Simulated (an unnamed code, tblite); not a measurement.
Cost and result up the ladder for BeMe(CCH) (C3H4Be) (8 atoms). The state is a singlet with charge 0. Geometry: PBE0-D4/def2-TZVP.

```csv
atom,x (Å),y (Å),z (Å)
Be1,0.012,-0.054,0.028
C2,0.320,-1.517,0.779
H3,-0.012,-1.519,1.823
H4,1.388,-1.757,0.785
H5,-0.191,-2.348,0.281
C6,-0.291,1.382,-0.710
C7,-0.514,2.441,-1.254
H8,-0.711,3.373,-1.733
```

The unnamed code on 4 threads of Arm Neoverse V1 on a shared host; xTB runs through tblite. Times are rough, summed over both states, and most runs start from the orbitals of an earlier one. CCSD(T)/def2-TZVPP serves as the yardstick here, not as an exact answer. The other state is a doublet.

The xTB rows come from tblite. Correlated methods freeze 3 core orbitals. HOMO above LUMO, or a gap near zero within one spin, warns that the state may not be the lowest or that an electron is smeared out.

Correlated methods converge slowly with the basis.

Raw xTB energies of ions are shifted by several eV.

```json
{"level": "GFN2-xTB", "functions": "20", "wall time": "–", "vertical IE (eV)": "13.74", "difference from CCSD(T)/def2-TZVPP (eV)": "2.87", "remarks": "–"}
{"level": "GFN1-xTB", "functions": "24", "wall time": "–", "vertical IE (eV)": "14.86", "difference from CCSD(T)/def2-TZVPP (eV)": "3.99", "remarks": "–"}
{"level": "PBE-D4/def2-TZVP", "functions": "136", "wall time": "3.6 s", "vertical IE (eV)": "10.22", "difference from CCSD(T)/def2-TZVPP (eV)": "-0.65", "remarks": "gap within one spin near zero (+1 doublet)"}
{"level": "PBE0-D4/def2-TZVP", "functions": "136", "wall time": "4.2 s", "vertical IE (eV)": "10.52", "difference from CCSD(T)/def2-TZVPP (eV)": "-0.35", "remarks": "–"}
{"level": "CCSD(T)/def2-TZVPP", "functions": "168", "wall time": "88 s", "vertical IE (eV)": "10.87", "difference from CCSD(T)/def2-TZVPP (eV)": "0.00", "remarks": "–"}
```
